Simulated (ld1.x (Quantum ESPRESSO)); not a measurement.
**nitrogen: PAW pseudisation with PBEsol, scalar-relativistic reference atom.**

The input file (ld1.x (Quantum ESPRESSO) 7.5):

```
&input
   title='N', zed=7., rel=1, dft='PBESOL', iswitch=3,
   config='[He] 2s2 2p2',
   nld=2, rlderiv=2.55, eminld=-4.0, emaxld=5.0, deld=0.02
 /
 &inputp
   pseudotype=3, lpaw=.true., tm=.true., lloc=-2, rcloc=1.30,
   nlcc=.true., rcore=0.65,
   which_augfun='BG', rmatch_augfun=0.75,
   file_pseudopw='N.UPF', file_wfcaegen='ae.wfc', file_wfcncgen='nc.wfc', file_beta='beta', file_chi='chi', file_wfcusgen='us.wfc'
 /
4
2S  1  0   2.00   0.00  0.70  0.85  0.0
2S  1  0   0.00  -0.15  0.70  0.85  0.0
2P  2  1   2.00   0.00  2.00  2.35  0.0
2P  2  1   0.00  -1.05  2.00  2.35  0.0
 &test
   configts(1)='2s2 2p2'
 /
```

Command:

```bash
ld1.x < N.in > N.out
```

Resulting log (shortened: banner, matrices, multipoles, cross overlaps and the repeated all-electron block are left out):

```
Program LD1 v.7.5
     --------------------------- All-electron run ----------------------------

     N
     scalar relativistic calculation

     atomic number is  7.00
     dft =PBESOL   lsd =0 sic =0 latt =0  beta=0.20 tr2=1.0E-14
     Exchange-correlation= PBESOL
                           (   1   4  10   8   0   0   0)
     mesh =1085 r(mesh) =  99.89202 a.u. xmin = -7.00 dx = 0.01250
     1 Ry =  13.60569312 eV, c = 137.03599908

     n l     nl                  e(Ry)          e(Ha)          e(eV)
     1 0     1S 1( 2.00)       -29.4006       -14.7003      -400.0154
     2 0     2S 1( 2.00)        -2.3744        -1.1872       -32.3053
     2 1     2P 1( 2.00)        -1.5139        -0.7570       -20.5982

     final scf error:  6.4E-15 reached in  19 iterations

     Etot =    -107.489880 Ry,     -53.744940 Ha,   -1462.474315 eV

     Ekin =     107.270429 Ry,      53.635215 Ha,    1459.488541 eV
     Encl =    -247.269941 Ry,    -123.634970 Ha,   -3364.278931 eV
     Eh   =      44.440804 Ry,      22.220402 Ha,     604.647936 eV
     Exc  =     -11.931172 Ry,      -5.965586 Ha,    -162.331861 eV

     normalization and overlap integrals

     s(1S/1S) =  1.000000  <r> =   0.2301  <r2> =    0.0717  r(max) =   0.1483
     s(2S/2S) =  1.000000  <r> =   1.2473  <r2> =    1.8614  r(max) =   0.9916
     s(2P/2P) =  1.000000  <r> =   1.2765  <r2> =    2.0626  r(max) =   0.9200

     ------------------------ End of All-electron run ------------------------

     --------------------- Generating PAW atomic setup --------------------

      Generating local potential from pseudized AE potential:
      Matching radius rcloc =   1.3000
      Enforcing V''(0)=0 (lloc=-2)

      Local pseudo, rcloc= 1.289 Estimated cut-off energy=    18.08 Ry

      Computing core charge for nlcc:

       r > 0.66 : true rho core
       r < 0.66 : rho core = a sin(br)/r    a=   0.83  b=   4.20

      Integrated core pseudo-charge :   0.16
      Wfc-us  2S rcutus= 0.843  Estimated cut-off energy=    60.08 Ry
      Wfc-us  2S rcutus= 0.843  Estimated cut-off energy=    63.39 Ry
      Wfc-us  2P rcutus= 2.349  Estimated cut-off energy=    15.03 Ry
      Wfc-us  2P rcutus= 2.349  Estimated cut-off energy=    25.40 Ry

     Required augmentation: BG   radius:    0.750000
     Message from routine us2paw:
     WARNING: using Bloechl style augmentation functions is not a good idea, as analytical overlap are not implemented in pwscf: use BESSEL or GAUSS instead.
     Message from routine us2paw:
     WARNING: using Bloechl style augmentation functions is not a good idea, as analytical overlap are not implemented in pwscf: use BESSEL or GAUSS instead.
     Message from routine us2paw:
     WARNING: using Bloechl style augmentation functions is not a good idea, as analytical overlap are not implemented in pwscf: use BESSEL or GAUSS instead.
     Message from routine us2paw:
     WARNING: using Bloechl style augmentation functions is not a good idea, as analytical overlap are not implemented in pwscf: use BESSEL or GAUSS instead.
     [... 1 repeated lines left out ...]
     WARNING: using Bloechl style augmentation functions is not a good idea, as analytical overlap are not implemented in pwscf: use BESSEL or GAUSS instead.
     [... 1 repeated lines left out ...]
     WARNING: using Bloechl style augmentation functions is not a good idea, as analytical overlap are not implemented in pwscf: use BESSEL or GAUSS instead.
     [... 1 repeated lines left out ...]
     WARNING: using Bloechl style augmentation functions is not a good idea, as analytical overlap are not implemented in pwscf: use BESSEL or GAUSS instead.
     [... 1 repeated lines left out ...]
     WARNING: using Bloechl style augmentation functions is not a good idea, as analytical overlap are not implemented in pwscf: use BESSEL or GAUSS instead.
     [... 1 repeated lines left out ...]
     WARNING: using Bloechl style augmentation functions is not a good idea, as analytical overlap are not implemented in pwscf: use BESSEL or GAUSS instead.
     [... 1 repeated lines left out ...]
     WARNING: using Bloechl style augmentation functions is not a good idea, as analytical overlap are not implemented in pwscf: use BESSEL or GAUSS instead.
     [... 1 repeated lines left out ...]
     WARNING: using Bloechl style augmentation functions is not a good idea, as analytical overlap are not implemented in pwscf: use BESSEL or GAUSS instead.
     [... 1 repeated lines left out ...]
     WARNING: using Bloechl style augmentation functions is not a good idea, as analytical overlap are not implemented in pwscf: use BESSEL or GAUSS instead.
     [... 1 repeated lines left out ...]
     WARNING: using Bloechl style augmentation functions is not a good idea, as analytical overlap are not implemented in pwscf: use BESSEL or GAUSS instead.
     [... 1 repeated lines left out ...]
     WARNING: using Bloechl style augmentation functions is not a good idea, as analytical overlap are not implemented in pwscf: use BESSEL or GAUSS instead.
     [... 1 repeated lines left out ...]
     WARNING: using Bloechl style augmentation functions is not a good idea, as analytical overlap are not implemented in pwscf: use BESSEL or GAUSS instead.
     [... 1 repeated lines left out ...]
     WARNING: using Bloechl style augmentation functions is not a good idea, as analytical overlap are not implemented in pwscf: use BESSEL or GAUSS instead.
     [... 1 repeated lines left out ...]
     WARNING: using Bloechl style augmentation functions is not a good idea, as analytical overlap are not implemented in pwscf: use BESSEL or GAUSS instead.
     [... 1 repeated lines left out ...]
     WARNING: using Bloechl style augmentation functions is not a good idea, as analytical overlap are not implemented in pwscf: use BESSEL or GAUSS instead.
     [... 1 repeated lines left out ...]
     WARNING: using Bloechl style augmentation functions is not a good idea, as analytical overlap are not implemented in pwscf: use BESSEL or GAUSS instead.
     [... 1 repeated lines left out ...]
     WARNING: using Bloechl style augmentation functions is not a good idea, as analytical overlap are not implemented in pwscf: use BESSEL or GAUSS instead.
     [... 1 repeated lines left out ...]
     WARNING: using Bloechl style augmentation functions is not a good idea, as analytical overlap are not implemented in pwscf: use BESSEL or GAUSS instead.
     [... 1 repeated lines left out ...]
     WARNING: using Bloechl style augmentation functions is not a good idea, as analytical overlap are not implemented in pwscf: use BESSEL or GAUSS instead.
     [... 1 repeated lines left out ...]
     WARNING: using Bloechl style augmentation functions is not a good idea, as analytical overlap are not implemented in pwscf: use BESSEL or GAUSS instead.
     Gaussians generated with zeta:    51.361111

     Estimated PAW energy =  -26.177213 Ryd

     ------------------- End of pseudopotential generation -------------------

     Computing logarithmic derivative in   2.54813
     Computing logarithmic derivative in   2.54813
     Computing the partial wave expansion
     R is outside the sphere for l=    0 j= 0.00
     R is outside the sphere for l=    0 j= 0.00
     R is outside the sphere for l=    1 j= 0.00
     R is outside the sphere for l=    1 j= 0.00

     ---------------------- Testing the pseudopotential ----------------------

     N
     scalar relativistic calculation

     atomic number is  7.00   valence charge is  5.00
     dft = SLA  PW   PSX  PSC   lsd =0 sic =0 latt =0  beta=0.20 tr2=1.0E-14
     mesh =1085 r(mesh) =  99.89202 xmin = -7.00 dx = 0.01250

     n l     nl             e AE (Ry)        e PS (Ry)    De AE-PS (Ry)
     1 0     2S   1( 2.00)       -2.37440       -2.37441        0.00001
     2 1     2P   1( 2.00)       -1.51394       -1.51394        0.00000

     eps = 1.1E-16  iter =  4

     Etot =    -107.489880 Ry,     -53.744940 Ha,   -1462.474315 eV
     Etotps =   -26.177235 Ry,     -13.088618 Ha,    -356.159426 eV

     Ekin =      19.416480 Ry,       9.708240 Ha,     264.174666 eV
     Encl =     -45.240018 Ry,     -22.620009 Ha,    -615.521802 eV
     Ehrt =      11.577473 Ry,       5.788736 Ha,     157.519538 eV
     Ecxc =     -11.931169 Ry,      -5.965585 Ha,    -162.331829 eV
     (Ecc =      -0.140991 Ry,      -0.070495 Ha,      -1.918278 eV)

     ---------------------- End of pseudopotential test ----------------------
```

Generation and configuration tests took about 1.6 s on one core of a shared server CPU.

Transferability test of the new file with ld1.x, input:

```
&input
   title='N', zed=7., rel=1, dft='PBESOL', iswitch=2,
   config='[He] 2s2 2p2'
 /
 &test
   file_pseudo='N.UPF', nconf=8,
   configts(1)='2s2 2p2',
   configts(2)='2s2 2p3',
   configts(3)='2s2 2p1',
   configts(4)='2s2 2p0',
   configts(5)='2s1 2p0',
   configts(6)='2s1 2p4',
   configts(7)='2s2 2p3.3',
   configts(8)='2s0 2p5'
 /
```

```bash
ld1.x < N.test.in > N.test.out
```

Pseudopotential blocks of its output, shortened (energy terms left out):

```
     ---------------------- Testing the pseudopotential ----------------------

     n l     nl             e AE (Ry)        e PS (Ry)    De AE-PS (Ry)
     1 0     2S   1( 2.00)       -2.37440       -2.37441        0.00001
     2 1     2P   1( 2.00)       -1.51394       -1.51394        0.00000

     eps = 1.1E-16  iter =  4

     Etot =    -107.489880 Ry,     -53.744940 Ha,   -1462.474315 eV
     Etotps =   -26.177235 Ry,     -13.088618 Ha,    -356.159426 eV

     ---------------------- End of pseudopotential test ----------------------

          ---------------------- Testing the pseudopotential ----------------------

     n l     nl             e AE (Ry)        e PS (Ry)    De AE-PS (Ry)
     1 0     2S   1( 2.00)       -1.35647       -1.35663        0.00016
     2 1     2P   1( 3.00)       -0.51714       -0.51997        0.00283

     eps = 3.7E-15  iter = 15

     Etot =    -108.483644 Ry,     -54.241822 Ha,   -1475.995173 eV
     Etotps =   -27.172562 Ry,     -13.586281 Ha,    -369.701541 eV
     dEtot_ae =      -0.993765 Ry
     dEtot_ps =      -0.995327 Ry,   Delta E=       0.001562 Ry

     ---------------------- End of pseudopotential test ----------------------

          ---------------------- Testing the pseudopotential ----------------------

     n l     nl             e AE (Ry)        e PS (Ry)    De AE-PS (Ry)
     1 0     2S   1( 2.00)       -3.59861       -3.59832       -0.00029
     2 1     2P   1( 1.00)       -2.74620       -2.74289       -0.00331

     eps = 1.0E-14  iter = 12

     Etot =    -105.377725 Ry,     -52.688863 Ha,   -1433.736992 eV
     Etotps =   -24.066768 Ry,     -12.033384 Ha,    -327.445065 eV
     dEtot_ae =       2.112154 Ry
     dEtot_ps =       2.110467 Ry,   Delta E=       0.001688 Ry

     ---------------------- End of pseudopotential test ----------------------
```

The test run then stopped with an error in new_paw_hamiltonian: “negative rho”.
